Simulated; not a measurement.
Consider the hydrogenolysis of a C–C bond: `CCB(N)Br` + H₂ → `CB(N)Br` + CH₄.

Gas-phase electronic energies from the program, PBE0-D4/def2-TZVP geometries. CCSD(T)/CBS adds triple-zeta CCSD(T) − MP2 to the extrapolated MP2 energy (def2 sets, frozen cores). This one scheme is used for every species. DFT in def2-TZVPP. For Br outer-core shells are correlated without core-valence functions, which leaves a few kJ/mol of doubt a bond. Scalar relativity is left out up to krypton. Each species was taken in one conformer, which may not be the lowest.

(1) Is it downhill or uphill in electronic energy at CCSD(T)/CBS, and by how much? (An estimate is asked.)

(2) What do these levels give: B97M-V, PBE0-D4, r2SCAN, r2SCANh, CAM-B3LYP, CCSD(T)/def2-TZVPP? (Estimate.)

Largest T1 diagnostic among the species: 0.009.

Results:

(1) The program gave: Downhill: ΔE = -76.4 kJ/mol.

(2) The calculation gave: B97M-V -86.8, PBE0-D4 -79.2, r2SCAN -82.5, r2SCANh -83.1, CAM-B3LYP -88.4, CCSD(T)/def2-TZVPP -77.6 kJ/mol.

The D4 term adds +9.3 kJ/mol with B3LYP and +5.2 kJ/mol with PBE0; it sums over pairs of atoms, weighted by their polarisabilities, and B3LYP, whose exchange is more repulsive, gets the larger term. Leaving LDA and LC-ωPBE aside and taking each functional with its dispersion term where it has one, the values, not all of them listed here, spread over 15.3 kJ/mol, from B97M-V to revPBE-D4. LDA lies +8.2 kJ/mol from PBE without D4. In def2-TZVPP, CCSD(T) changes the Hartree–Fock value by +19.9 kJ/mol (the triples alone add +3.8 kJ/mol) and MP2 changes it by +23.0 kJ/mol.

B3LYP here is the variant with VWN-RPA as its local correlation; programs differ in this.

Wall-clock times of runs on species here (2 to 12 atoms): revPBE-D4/def2-TZVPP single point (4 runs), 0.1 to 2.6 s each; PBE0-D4/def2-TZVPP single point (4 runs), 0.05 to 4.1 s each; PBE0-D4/def2-TZVP relaxation (4 runs), 0.15 to 35 s each; PBE0-D4/def2-TZVP vibrational analysis (4 runs), 0.15 s to 2.9 min each. They ran on 2 to 4 threads of AMD EPYC 7B13 or Arm Neoverse V2 (where recorded). Some hosts were shared, and the program was a development build.
